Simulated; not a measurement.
A made-up structure of C2H3BN, doublet:

```tsv
atom	x (Å)	y (Å)	z (Å)
B1	-0.7740	0.9985	-0.2840
C2	-0.0689	-0.3150	-0.1480
C3	0.2100	-1.7308	-0.3667
N4	0.9628	-0.9766	0.4340
H5	-1.7311	1.0555	-0.9932
H6	-0.3681	1.9510	0.3136
H7	0.0222	-2.7481	-0.5974
```

It is relaxed with PBE-D4/def2-SVP and then PBE0-D4/def2-TZVP. Atoms count as bonded within 1.22 times the sum of their covalent radii (H–H: 0.88 Å). The end point is not checked to be a true minimum.

(1) Does its bonding change? (Judge from chemistry; the calculation decides.)

## Answers

(1) The calculation gives: No: no bond forms or breaks.

Where it ends: The first stage lowers the energy by 0.29 eV in 7 steps. It ends as C₂H₃BN ([BH2][C]1[CH][N]1):
B1  (-0.780, 0.982, -0.296)
C2  (-0.097, -0.338, -0.146)
C3  (0.183, -1.671, -0.292)
N4  (1.004, -1.039, 0.469)
H5  (-1.753, 1.042, -0.986)
H6  (-0.342, 1.937, 0.271)
H7  (0.036, -2.678, -0.662)
(Å)

Labels in which every atom is bracketed show which atoms are joined, not bond orders.

For scale, one of the runs: PBE0-D4/def2-TZVP relaxation, 142 basis functions, launched by `dft run in.yaml --threads 2 --pin off --events-out ev --progress --plain --max-ram 4352MiB`. Hardware: 2 CPU threads of an Arm Neoverse V2, shared host. Wall time about 27 s.
